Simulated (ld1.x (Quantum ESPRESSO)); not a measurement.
Building the TM semilocal potential for Ca (Z = 20) (PBE, scalar-relativistic).

Input for ld1.x (Quantum ESPRESSO) 7.5:

```
&input
   title='Ca', zed=20., rel=1, dft='PBE', iswitch=3,
   config='[Ar] 3d0 4s2 4p0',
   nld=3, rlderiv=3.50, eminld=-2.0, emaxld=5.0, deld=0.02
 /
 &inputp
   pseudotype=1, tm=.true., lloc=2,
   nlcc=.true., new_core_ps=.true.,
   file_pseudopw='Ca.pp', file_wfcaegen='ae.wfc', file_wfcncgen='nc.wfc'
 /
3
4S  1  0   2.00   0.00  3.05  3.05  0.0
4P  2  1   0.00   0.00  2.95  2.95  0.0
3D  3  2   0.00   0.00  3.20  3.20  0.0
 &test
   configts(1)='3d0 4s2 4p0'
 /
```

Command:

```bash
ld1.x < Ca.in > Ca.out
```

Output (shortened: banner, matrices, multipoles, cross overlaps and the repeated all-electron block are left out):

```
Program LD1 v.7.5
     --------------------------- All-electron run ----------------------------

     Ca
     scalar relativistic calculation

     atomic number is 20.00
     dft =PBE   lsd =0 sic =0 latt =0  beta=0.20 tr2=1.0E-14
     Exchange-correlation= PBE
                           (   1   4   3   4   0   0   0)
     mesh =1169 r(mesh) =  99.90979 a.u. xmin = -7.00 dx = 0.01250
     1 Ry =  13.60569312 eV, c = 137.03599908

     n l     nl                  e(Ry)          e(Ha)          e(eV)
     1 0     1S 1( 2.00)      -290.2763      -145.1381     -3949.4098
     2 0     2S 1( 2.00)       -30.4557       -15.2279      -414.3711
     2 1     2P 1( 6.00)       -24.6029       -12.3014      -334.7390
     3 0     3S 1( 2.00)        -3.4612        -1.7306       -47.0917
     3 1     3P 1( 6.00)        -2.0586        -1.0293       -28.0081
     3 2     3D 1( 0.00)        -0.1431        -0.0715        -1.9466
     4 0     4S 1( 2.00)        -0.2768        -0.1384        -3.7662
     4 1     4P 1( 0.00)        -0.1031        -0.0515        -1.4026

     final scf error:  2.2E-15 reached in  24 iterations

     Etot =   -1360.652303 Ry,    -680.326152 Ha,  -18512.617684 eV

     Ekin =    1369.896479 Ry,     684.948239 Ha,   18638.391102 eV
     Encl =   -3231.492647 Ry,   -1615.746324 Ha,  -43966.697284 eV
     Eh   =     572.906199 Ry,     286.453100 Ha,    7794.785934 eV
     Exc  =     -71.962334 Ry,     -35.981167 Ha,    -979.097437 eV

     normalization and overlap integrals

     s(1S/1S) =  1.000000  <r> =   0.0768  <r2> =    0.0079  r(max) =   0.0500
     s(2S/2S) =  1.000000  <r> =   0.3643  <r2> =    0.1572  r(max) =   0.2987
     s(2P/2P) =  1.000000  <r> =   0.3278  <r2> =    0.1330  r(max) =   0.2477
     s(3S/3S) =  1.000000  <r> =   1.1560  <r2> =    1.5427  r(max) =   0.9918
     s(3P/3P) =  1.000000  <r> =   1.2711  <r2> =    1.9075  r(max) =   1.0427
     s(3D/3D) =  1.000000  <r> =   2.3741  <r2> =    7.9611  r(max) =   1.2735
     s(4S/4S) =  1.000000  <r> =   4.0202  <r2> =   18.5504  r(max) =   3.4187
     s(4P/4P) =  1.000000  <r> =   5.4077  <r2> =   34.0718  r(max) =   4.3897

     ------------------------ End of All-electron run ------------------------

     --------------------- Generating NC pseudopotential ---------------------

      Generating local pot.: lloc=2, matching radius rcloc =   3.2000

      Computing core charge for nlcc:

       r > 2.35 : true rho core
      Core charge pseudized with two Bessel functions
      Integrated core pseudo-charge :   5.18

      Wfc   4S  rcut= 3.017  Using Troullier-Martins method

      Wfc   4P  rcut= 2.943  Using Troullier-Martins method

     ------------------- End of pseudopotential generation -------------------

     Computing logarithmic derivative in   3.48350
     Computing logarithmic derivative in   3.48350
     Computing the partial wave expansion
     R is outside the sphere for l=    0 j= 0.00
     R is outside the sphere for l=    1 j= 0.00
       no projector for channel:   2

     ---------------------- Testing the pseudopotential ----------------------

     Ca
     scalar relativistic calculation

     atomic number is 20.00   valence charge is  2.00
     dft =PBE   lsd =0 sic =0 latt =0  beta=0.20 tr2=1.0E-14
     mesh =1169 r(mesh) =  99.90979 xmin = -7.00 dx = 0.01250

     n l     nl             e AE (Ry)        e PS (Ry)    De AE-PS (Ry)
     3 2     3D   1( 0.00)       -0.14307       -0.14307        0.00000
     1 0     4S   1( 2.00)       -0.27681       -0.27681        0.00000
     2 1     4P   1( 0.00)       -0.10309       -0.10309       -0.00000

     eps = 1.1E-16  iter =  4

     Etot =   -1360.652303 Ry,    -680.326152 Ha,  -18512.617684 eV
     Etotps =    -6.111631 Ry,      -3.055816 Ha,     -83.152979 eV

     Ekin =       0.319716 Ry,       0.159858 Ha,       4.349955 eV
     Encl =      -2.303880 Ry,      -1.151940 Ha,     -31.345885 eV
     Ehrt =       0.896242 Ry,       0.448121 Ha,      12.193993 eV
     Ecxc =      -5.413116 Ry,      -2.706558 Ha,     -73.649197 eV
     (Ecc =      -4.776729 Ry,      -2.388365 Ha,     -64.990714 eV)
     Epseu=       0.389407 Ry,       0.194704 Ha,       5.298156 eV

     ---------------------- End of pseudopotential test ----------------------
```

Generation and configuration tests took about 1.1 s on one core of a shared server CPU.

Transferability test of the new file with ld1.x, input:

```
&input
   title='Ca', zed=20., rel=1, dft='PBE', iswitch=2,
   config='[Ar] 3d0 4s2 4p0'
 /
 &test
   file_pseudo='Ca.pp', nconf=8,
   configts(1)='3d0 4s2 4p0',
   configts(2)='3d0 4s1 4p0',
   configts(3)='3d0 4s1.5 4p0',
   configts(4)='3d0 4s1 4p1',
   configts(5)='3d0 4s0 4p1',
   configts(6)='3d1 4s0 4p0',
   configts(7)='3d1 4s1 4p0',
   configts(8)='3d0 4s0 4p2'
 /
```

```bash
ld1.x < Ca.test.in > Ca.test.out
```

Pseudopotential blocks of its output, shortened (energy terms left out):

```
     ---------------------- Testing the pseudopotential ----------------------

     n l     nl             e AE (Ry)        e PS (Ry)    De AE-PS (Ry)
     3 2     3D   1( 0.00)       -0.14307       -0.14307        0.00000
     1 0     4S   1( 2.00)       -0.27681       -0.27681        0.00000
     2 1     4P   1( 0.00)       -0.10309       -0.10309       -0.00000

     eps = 3.2E-16  iter =  9

     Etot =   -1360.652303 Ry,    -680.326152 Ha,  -18512.617684 eV
     Etotps =    -6.111631 Ry,      -3.055816 Ha,     -83.152979 eV

     ---------------------- End of pseudopotential test ----------------------

          ---------------------- Testing the pseudopotential ----------------------

     n l     nl             e AE (Ry)        e PS (Ry)    De AE-PS (Ry)
     3 2     3D   1( 0.00)       -0.61281       -0.61226       -0.00054
     1 0     4S   1( 1.00)       -0.65894       -0.65930        0.00036
     2 1     4P   1( 0.00)       -0.43600       -0.43664        0.00064

     eps = 3.5E-15  iter =  9

     Etot =   -1360.188587 Ry,    -680.094293 Ha,  -18506.308499 eV
     Etotps =    -5.647843 Ry,      -2.823921 Ha,     -76.842817 eV
     dEtot_ae =       0.463717 Ry
     dEtot_ps =       0.463788 Ry,   Delta E=      -0.000072 Ry

     ---------------------- End of pseudopotential test ----------------------

          ---------------------- Testing the pseudopotential ----------------------

     n l     nl             e AE (Ry)        e PS (Ry)    De AE-PS (Ry)
     3 2     3D   1( 0.00)       -0.36541       -0.36504       -0.00037
     1 0     4S   1( 1.50)       -0.46168       -0.46168       -0.00001
     2 1     4P   1( 0.00)       -0.26285       -0.26285       -0.00000

     eps = 1.3E-15  iter =  9

     Etot =   -1360.468291 Ry,    -680.234146 Ha,  -18510.114074 eV
     Etotps =    -5.927621 Ry,      -2.963810 Ha,     -80.649386 eV
     dEtot_ae =       0.184012 Ry
     dEtot_ps =       0.184011 Ry,   Delta E=       0.000001 Ry

     ---------------------- End of pseudopotential test ----------------------

          ---------------------- Testing the pseudopotential ----------------------

     n l     nl             e AE (Ry)        e PS (Ry)    De AE-PS (Ry)
     3 2     3D   1( 0.00)       -0.22273       -0.22353        0.00080
     1 0     4S   1( 1.00)       -0.32482       -0.32481       -0.00001
     2 1     4P   1( 1.00)       -0.14269       -0.14250       -0.00020

     eps = 1.1E-15  iter =  8

     Etot =   -1360.474315 Ry,    -680.237158 Ha,  -18510.196032 eV
     Etotps =    -5.933532 Ry,      -2.966766 Ha,     -80.729818 eV
     dEtot_ae =       0.177988 Ry
     dEtot_ps =       0.178099 Ry,   Delta E=      -0.000111 Ry

     ---------------------- End of pseudopotential test ----------------------

          ---------------------- Testing the pseudopotential ----------------------

     n l     nl             e AE (Ry)        e PS (Ry)    De AE-PS (Ry)
     3 2     3D   1( 0.00)       -0.68845       -0.68564       -0.00281
     1 0     4S   1( 0.00)       -0.70508       -0.70408       -0.00100
     2 1     4P   1( 1.00)       -0.48015       -0.47963       -0.00052

     eps = 2.1E-15  iter =  9

     Etot =   -1359.964547 Ry,    -679.982274 Ha,  -18503.260290 eV
     Etotps =    -5.424157 Ry,      -2.712079 Ha,     -73.799419 eV
     dEtot_ae =       0.687756 Ry
     dEtot_ps =       0.687474 Ry,   Delta E=       0.000282 Ry

     ---------------------- End of pseudopotential test ----------------------

          ---------------------- Testing the pseudopotential ----------------------

     n l     nl             e AE (Ry)        e PS (Ry)    De AE-PS (Ry)
     3 2     3D   1( 1.00)       -0.41801       -0.41120       -0.00681  !
     1 0     4S   1( 0.00)       -0.56393       -0.56294       -0.00099
     2 1     4P   1( 0.00)       -0.36433       -0.36495        0.00062

     eps = 5.5E-15  iter = 11

     Etot =   -1360.087209 Ry,    -680.043605 Ha,  -18504.929187 eV
     Etotps =    -5.543842 Ry,      -2.771921 Ha,     -75.427813 eV
     dEtot_ae =       0.565094 Ry
     dEtot_ps =       0.567789 Ry,   Delta E=      -0.002695 Ry

     ---------------------- End of pseudopotential test ----------------------

          ---------------------- Testing the pseudopotential ----------------------

     n l     nl             e AE (Ry)        e PS (Ry)    De AE-PS (Ry)
     3 2     3D   1( 1.00)       -0.05606       -0.05391       -0.00215
     1 0     4S   1( 1.00)       -0.24372       -0.24541        0.00169
     2 1     4P   1( 0.00)       -0.09061       -0.09293        0.00232

     eps = 8.1E-15  iter = 18

     Etot =   -1360.484559 Ry,    -680.242280 Ha,  -18510.335414 eV
     Etotps =    -5.941655 Ry,      -2.970828 Ha,     -80.840335 eV
     dEtot_ae =       0.167744 Ry
     dEtot_ps =       0.169976 Ry,   Delta E=      -0.002232 Ry

     ---------------------- End of pseudopotential test ----------------------

          ---------------------- Testing the pseudopotential ----------------------

     n l     nl             e AE (Ry)        e PS (Ry)    De AE-PS (Ry)
     3 2     3D   1( 0.00)       -0.29651       -0.29694        0.00043
     1 0     4S   1( 0.00)       -0.36535       -0.36502       -0.00034
     2 1     4P   1( 2.00)       -0.17559       -0.17511       -0.00048

     eps = 2.3E-15  iter = 10

     Etot =   -1360.288389 Ry,    -680.144194 Ha,  -18507.666379 eV
     Etotps =    -5.747409 Ry,      -2.873704 Ha,     -78.197477 eV
     dEtot_ae =       0.363914 Ry
     dEtot_ps =       0.364223 Ry,   Delta E=      -0.000308 Ry

     ---------------------- End of pseudopotential test ----------------------
```
